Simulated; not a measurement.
Consider the ligand exchange at a B–O bond: `CCOB(O)O` + `[SiH3][TeH]` → `OB(O)[Te][SiH3]` + `CCO`.

Calculated with an electronic-structure code (gas phase, PBE0-D4/def2-TZVP geometries, no zero-point term in ΔE). CCSD(T)/CBS is the MP2 limit (def2-TZVPP, def2-QZVPP) plus CCSD(T) − MP2 in def2-TZVPP, frozen cores. Functionals use def2-TZVPP. B3LYP here is the variant with VWN-RPA as its local correlation; programs differ in this. Elements past krypton have def2 core potentials. For Te outer-core shells are correlated without core-valence functions, which leaves a few kJ/mol of doubt a bond. Each species was taken in one conformer, which may not be the lowest.

CCSD(T)/CBS gives +85.0 kJ/mol.

Q: Another level gave +80.7 kJ/mol. Which?
A. PBE-D4/def2-TZVPP
B. B3LYP-D4/def2-TZVPP
C. PBE0-D4/def2-TZVPP
D. B3LYP/def2-TZVPP

A: C. PBE0-D4 80.7, B3LYP-D4 90.1, PBE-D4 73.3, B3LYP 95.7 kJ/mol.

Largest T1 diagnostic among the species: 0.012.

The D4 term adds −5.5 kJ/mol with B3LYP and −2.7 kJ/mol with PBE0; it sums over pairs of atoms, weighted by their polarisabilities, and B3LYP, whose exchange is more repulsive, gets the larger term. From PBE to PBE0 (25 % exact exchange), in def2-TZVPP and without D4, ΔE moves by +7.0 kJ/mol. In def2-TZVPP, CCSD(T) changes the Hartree–Fock value by −28.9 kJ/mol (the triples alone add −6.0 kJ/mol) and MP2 changes it by −37.6 kJ/mol.

CCSD(T)/CBS has its own doubt, a few kJ/mol and more with outer-core shells, so smaller differences from it don't rank the levels.

Wall-clock times of runs on species here (6 to 13 atoms): PBE-D4/def2-TZVPP single point (4 runs), 1.8 to 3 s each on 2 to 4 threads, plus one NVIDIA H100 GPU for one of the runs; PBE0-D4/def2-TZVP vibrational analysis (3 runs), 53 s to 2.5 min each on 2 to 4 threads. They ran on AMD EPYC 7B13 or AMD EPYC 7R13 (where recorded). Some hosts and some GPUs were shared, so the times are rough. The program was a development build.
